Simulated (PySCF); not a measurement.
These are M06-2X/def2-TZVP // B3LYP-D3(BJ)/def2-TZVP (PySCF) values and carry that method's errors. Isolated molecules, 0 K electronic values unless said otherwise. One relaxed conformer stands for a flexible species; it need not be the lowest. Delta-SCF ions had no search for a lower state. 

Reference species (SMILES): `COC1CC1` (C–O–C–C torsion 83°) (neutral, multiplicity 1).

```yaml
HOMO–LUMO gap: 10.81 eV
vertical ionisation energy (Delta-SCF): 9.62 eV
S1 oscillator strength: 0.019
```

After one change: the HOMO–LUMO gap falls by 0.91 eV; the vertical ionisation energy (Delta-SCF) decreases by 0.73 eV; the S1 oscillator strength falls by 0.012.

**Question.** Which change was made? The new species is one of these.
A) `[SiH3]C1CC1`
B) `C=CC1CC1` (C–C–C–C torsion 145°)
C) `S=CC1CC1` (S–C–C–C torsion 147°)
D) `CNC1CC1` (C–N–C–C torsion 157°)

**Answer.** D, `CNC1CC1` (C–N–C–C torsion 157°)
